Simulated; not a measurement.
One start relaxed at several levels (unnamed code in def2-TZVP with def2 ECPs; correlated levels with the program's default frozen cores; the program runs unrestricted): [hydrogen iodide]+, multiplicity 2.

```xyz
2

I      0.7902    -0.0113    -0.0004
H     -0.7902     0.0113     0.0004
```
Charge +1, spin multiplicity 2.

CCSD(T) started from a stationary point reached with PBE0/def2-TZVP with def2 ECPs. Bonds are judged by distance (1.2 times the sum of covalent radii, 1.32 for bridging hydrogen, 1.5 where pieces are held stiffly; atoms across a flat four-ring of two O, N, S or halogen bridges, and doubly bridged s-block atoms, are not joined).

The multiplicity alone is fixed; the levels may sit in different spatial states.

```tsv
level	first stationary point	lowering from it (kcal/mol)	final structure	point group	I–H bonds (Å)	lowest mode (cm⁻¹)	rough cost (core-s, shared machine)
PBE	minimum	0.0	same bonds	C∞v	1.649	2145	10
r2SCAN	minimum	0.0	same bonds	C∞v	1.635	2210	20
B3LYP (VWN5)	minimum	0.0	same bonds	C∞v	1.639	2192	10
PBE0	minimum	0.0	same bonds	C∞v	1.633	2231	10
CCSD(T)	minimum	0.0	same bonds	C∞v	1.630	2226	200 (from a pre-relaxed start)
```

No other multiplicity that converged ends lower. Spin–orbit coupling is left out, which matters for heavy atoms.
PBE, B3LYP (VWN5), PBE0: At the end point <S²> = 0.75.
r2SCAN: At the end point <S²> = 0.76.
CCSD(T): At the end point <S²> of the reference = 0.76.
CCSD(T): Frozen orbitals beyond the core potentials: 4.
